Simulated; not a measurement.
Reaction (substitution at a C–C bond): `BC(C)CO` + `S[SiH2][GeH3]` → `CS[SiH2][GeH3]` + `BCCO`

Isolated molecules relaxed with PBE0-D4/def2-TZVP; ΔE leaves out vibrations. CCSD(T)/CBS is the MP2 limit (def2-TZVPP, def2-QZVPP) plus CCSD(T) − MP2 in def2-TZVPP, frozen cores. Functionals use def2-TZVPP. B3LYP here is the variant with VWN-RPA as its local correlation; programs differ in this. For Ge outer-core shells are correlated without core-valence functions, which leaves a few kJ/mol of doubt a bond. Scalar relativity is left out up to krypton. Each species was taken in one conformer, which may not be the lowest. Close contacts that the SMILES don't draw, and that count in the energies: O···B 1.76 Å in `BC(C)CO`.

Task: Is it downhill or uphill in electronic energy at CCSD(T)/CBS, and by how much? (An estimate is asked.)

Result: Computed: Uphill: ΔE = +3.2 kcal/mol.

Task: What do these levels give: PBE-D4, PBE0-D4, ωB97X-V, ωB97M-V, PBE, r2SCAN, PBE0, B3LYP, HF/def2-TZVPP, MP2/def2-QZVPP, HF/CBS(def2), MP2/CBS(def2)? (An estimate is asked.)

Result: the program gave: PBE-D4 4.2, PBE0-D4 3.9, ωB97X-V 3.6, ωB97M-V 4.2, PBE 4.1, r2SCAN 3.5, PBE0 3.8, B3LYP 0.9, HF/def2-TZVPP -3.5, MP2/def2-QZVPP 3.9, HF/CBS(def2) -3.8, MP2/CBS(def2) 3.4 kcal/mol.

Largest T1 diagnostic among the species: 0.012.

In def2-TZVPP, CCSD(T) changes the Hartree–Fock value by +8.3 kcal/mol (the triples alone add +0.9 kcal/mol) and MP2 changes it by +8.5 kcal/mol.

Wall times of runs on species here (9 to 14 atoms): PBE-D4/def2-TZVPP single point (4 runs), 1.6 to 6 s each; wB97X-V/def2-TZVPP single point (4 runs), 4.2 to 21 s each; MP2/def2-QZVPP single point (4 runs), 15 to 52 s each; CCSD(T)/def2-TZVPP single point (4 runs), 56 s to 4.2 min each. They ran on 2 to 4 threads of various Arm Neoverse and Intel Xeon processors. The hosts were shared with other jobs. The program was a development build.
